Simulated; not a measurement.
**An elementary step**

Start structure (GeH3F, closed shell), relaxed at PBE0-D4/def2-TZVP:

| atom | x (Å) | y (Å) | z (Å) |
| --- | --- | --- | --- |
| Ge1 | -1.1022 | -0.5544 | -0.1913 |
| H2 | 1.4349 | 0.2425 | 0.0145 |
| F3 | 1.2346 | -0.3788 | -0.6440 |
| H4 | -1.0366 | 1.0187 | -0.4690 |
| H5 | -0.5307 | -0.3280 | 1.2899 |

The step: GeH₂ + HF → GeHF ([F][GeH]) + H₂; bonds formed: Ge1–F3, H2–H5; bonds broken: Ge1–H5, H2–F3. Program: an electronic-structure code. Basis: def2-TZVPP and def2-QZVPP. Cores are frozen in the correlated methods. Filled d shells of the heavier atoms are correlated. The def2 sets are not built for correlating such inner shells, so the correlated values are less sure here. Extrapolation: Hartree–Fock as exp(−7.88 √X), correlation as X^−2.97. Energies below are by CCSD(T) at an estimated basis limit (MP2 extrapolated from triple and quadruple zeta, plus CCSD(T) − MP2 in triple zeta).

(1) What are the electronic barrier and the energy of the step, from the start structure to the end structure? (Judge from chemistry; the value comes from the calculation.)

The T1 diagnostic stays at or below 0.014.

Answers

(1) By the calculation: Barrier 11.95 kcal/mol; step energy -15.92 kcal/mol (downhill); reverse barrier, their difference, 27.86 kcal/mol. Barrier and step energy count from the start structure, the reverse barrier from the end structure.

The saddle point: One imaginary mode of 1088i cm⁻¹.
| pair | start (Å) | saddle (Å) | end (Å) |
| --- | --- | --- | --- |
| Ge1–F3 | 2.39 | 2.04 | 1.76 |
| H2–H5 | 2.41 | 1.01 | 0.76 |
| Ge1–H5 | 1.60 | 1.79 | 2.30 |
| H2–F3 | 0.93 | 1.20 | 2.90 |

Zero-point energy (harmonic, PBE0-D4): ZPE is 14.92 kcal/mol at the start and 13.78 kcal/mol at the saddle, so the barrier goes from 11.95 to 10.80 kcal/mol.

Labels in which every atom is bracketed show which atoms are joined, not bond orders.

For scale, one of the runs: CCSD(T)/def2-TZVPP, 121 basis functions, launched by `dft run in.yaml --threads 2 --pin off --events-out ev --progress --plain --max-ram 4352MiB`. Hardware: 2 CPU threads of an Arm Neoverse V2, shared host. Wall time about 9 s.
